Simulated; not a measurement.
`C=C[O][SnH3]` + `CB(C)CO` → `C[B](C)[SnH3]` + `C=COCO`  (formal exchange of groups at the Sn–O bond)

Gas-phase electronic energies from the program, PBE0-D4/def2-TZVP geometries. CBS: MP2 limit from def2 TZ/QZ plus the TZ coupled-cluster correction, frozen cores. Functionals use def2-TZVPP. B3LYP here is the variant with VWN-RPA as its local correlation; programs differ in this. Elements past krypton have def2 core potentials. For Sn outer-core shells are correlated without core-valence functions, which leaves a few kJ/mol of doubt a bond. Each species was taken in one conformer, which may not be the lowest.

Is it downhill or uphill in electronic energy at CCSD(T)/CBS, and by how much? (An estimate is asked.)

The program gave: Uphill: ΔE = +76.3 kJ/mol.

What do these levels give: PBE-D4, B3LYP-D4, ωB97M-V, B2PLYP, PBE, r2SCAN, PBE0, B3LYP, MP2/def2-TZVPP, MP2/def2-QZVPP, SCS-MP2/def2-QZVPP, CCSD/CBS(def2)? (An estimate is asked.)

The calculation gave: PBE-D4 68.4, B3LYP-D4 76.2, ωB97M-V 76.2, B2PLYP 76.6, PBE 67.3, r2SCAN 75.3, PBE0 66.6, B3LYP 74.5, MP2/def2-TZVPP 74.8, MP2/def2-QZVPP 78.6, SCS-MP2/def2-QZVPP 79.5, CCSD/CBS(def2) 76.2 kJ/mol.

Largest T1 diagnostic among the species: 0.015.

Wall times of runs on species here (10 to 14 atoms): PBE-D4/def2-TZVPP single point (4 runs), 0.8 to 4.4 s each; CCSD(T)/def2-TZVPP single point (4 runs), 38 s to 6.5 min each. They ran on 4 threads of various AMD EPYC and Arm Neoverse processors. The hosts were shared, so the times are rough. The program was a development build.
